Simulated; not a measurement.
Reactions of CH5FOSSi, SMILES `OC(F)([SiH3])S`.

Calculated with an electronic-structure code (gas phase, PBE0-D4/def2-TZVP geometries, no zero-point term in ΔE). CBS: MP2 limit from def2 TZ/QZ plus the TZ coupled-cluster correction, frozen cores. This one scheme is used for every species. Functionals use def2-TZVPP. B3LYP here is the variant with VWN-RPA as its local correlation; programs differ in this. For Ge, Se outer-core shells are correlated without core-valence functions, which leaves a few kJ/mol of doubt a bond. Scalar relativity is left out up to krypton. Each species was taken in one conformer, which may not be the lowest.

```csv
reaction,CCSD(T)/CBS(def2) (eV)
`OC(F)([SiH3])S` + `C[SiH2][NH][GeH3]` → `[SiH3][SiH2][NH][GeH3]` + `CC(O)(F)S`,?
`OC(F)([SiH3])S` + `[CH3][Ge]([F])([F])[Cl]` → `[F][Ge]([F])([SiH3])[Cl]` + `CC(O)(F)S`,-0.17
`OC(F)([SiH3])S` + H₂Se → `OC(F)([SiH3])[SeH]` + H₂S,0.08
`OC(F)([SiH3])S` + `CC=N` → `N=C[SiH3]` + `CC(O)(F)S`,-0.12
```

Q: Fill in the missing values. (An estimate is asked.)

A: The calculation gave: `OC(F)([SiH3])S` + `C[SiH2][NH][GeH3]` → `[SiH3][SiH2][NH][GeH3]` + `CC(O)(F)S`: +0.01 eV.

Largest T1 diagnostic: 0.013, for `OC(F)([SiH3])S`.

Wall times of runs on species here (3 to 13 atoms): PBE0-D4/def2-TZVPP single point (11 runs), 0.25 to 7.5 s each; CCSD(T)/def2-TZVPP single point (11 runs), 0.3 s to 4.4 min each. They ran on 2 to 4 threads of various AMD EPYC and Arm Neoverse processors (where recorded). Some hosts were shared, and the program was a development build.
